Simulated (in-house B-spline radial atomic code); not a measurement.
# Db8+: [Rn] 5f11

Computed with a B-spline radial code for spherical atoms: Dirac-Kohn-Sham AM05, spherical fractional occupations, Fermi nucleus of rms radius 5.95995 fm.

Z_r = [3n² - l(l+1)]/(2<r>); Z_e = n√(-2ε); the last column is Slater's effective charge. Values are occupation-weighted means over j. An effective charge above Z reflects the relativistic contraction of the inner shells.

```tsv
shell	electrons	ε (eV)	<r> (bohr)	Z_r	Z_e	Slater
1s	2	-161090	0.01107	135.51	108.81	104.70
2s	2	-31842	0.0455	131.88	96.75	100.85
2p	6	-25885	0.04405	113.51	87.24	100.85
3s	2	-8458.7	0.1195	112.93	74.80	93.75
3p	6	-6821.2	0.1256	99.50	67.17	93.75
3d	10	-5335.1	0.1173	89.51	59.41	83.85
4s	2	-2408.7	0.2571	93.36	53.22	77.25
4p	6	-1867.3	0.2803	82.07	46.86	77.25
4d	10	-1322.2	0.2929	71.69	39.43	65.85
4f	14	-843.04	0.281	64.05	31.49	54.45
5s	2	-671.16	0.515	72.81	35.12	47.35
5p	6	-490.58	0.5815	62.77	30.02	47.35
5d	10	-301.71	0.6687	51.59	23.55	33.85
6s	2	-195.67	1.064	50.76	22.75	17.90
6p	6	-145.78	1.26	42.07	19.64	17.90
5f	11	-140.66	0.8343	37.75	16.08	23.50
```

The least bound orbital is 6p3/2 at -136.2 eV, and it is also the most diffuse (<r> = 1.321 bohr).

Spin-orbit splittings of the orbital energies (j = l + 1/2 above j = l - 1/2 when positive): 2p 7562 eV, 3p 1801 eV, 3d 331.8 eV, 4p 500 eV, 4d 85.93 eV, 4f 24.57 eV, 5p 136.8 eV, 5d 20.23 eV, 6p 28.72 eV, 5f 3.814 eV.

For the 1s electron the small component carries 17.5 % of the norm, the zero-frequency Breit interaction raises the level by 822.6 eV, self-energy by 616 eV, and vacuum polarisation lowers it by 190.9 eV.

The calculation behind this needed 2.3 s (wall time) on one thread (processor not recorded).
